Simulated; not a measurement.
Gas-phase electronic energies from the program, PBE0-D4/def2-TZVP geometries. CCSD(T)/CBS adds triple-zeta CCSD(T) − MP2 to the extrapolated MP2 energy (def2 sets, frozen cores). def2 core potentials past Kr. For Sb outer-core shells are correlated without core-valence functions, which leaves a few kJ/mol of doubt a bond. One conformer a species, not always the lowest.

`[SiH3][SbH2]` + `CSS` → `CSS[SiH3]` + `[SbH3]`  (cleavage of the Si–Sb bond)

```
       species  HF/def2-SVP energy (Eh)
`[SiH3][SbH2]`               -530.98732
         `CSS`               -834.96944
   `CSS[SiH3]`              -1124.99581
      `[SbH3]`               -240.96907
```

Work out ΔE.

ΔE = (-1124.99581) + (-240.96907) − (-530.98732) − (-834.96944) = -0.00812 Eh = -0.22 eV. CCSD(T)/CBS gives -0.23 eV.

Largest T1 diagnostic among the species: 0.014.

Leaving LDA and LC-ωPBE aside and taking each functional with its dispersion term where it has one, the values, not all of them listed here, spread over 0.13 eV, from B97M-V to PBE-D4. LDA lies −0.05 eV from PBE without D4. The D4 term adds −0.05 eV with B3LYP and −0.03 eV with PBE0; it sums over pairs of atoms, weighted by their polarisabilities, and B3LYP, whose exchange is more repulsive, gets the larger term. From BLYP to BHLYP (50 % exact exchange), in def2-TZVPP and without D4, ΔE moves by −0.04 eV.

B3LYP here is the variant with VWN-RPA as its local correlation; programs differ in this.

Wall times of runs on species here (4 to 10 atoms): CCSD(T)/def2-SVP single point (4 runs), 0.3 to 4.4 s each; PBE-D4/def2-TZVPP single point (4 runs), 0.4 to 3.6 s each; LC-wPBE/def2-TZVPP single point, 2.6 s; B97M-V/def2-TZVPP single point (4 runs), 6.5 to 75 s each; CCSD(T)/def2-TZVPP single point (4 runs), 5.5 to 89 s each; PBE0-D4/def2-TZVP vibrational analysis (4 runs), 3.5 s to 3 min each. They ran on 2 threads (processor not recorded). The program was a development build.
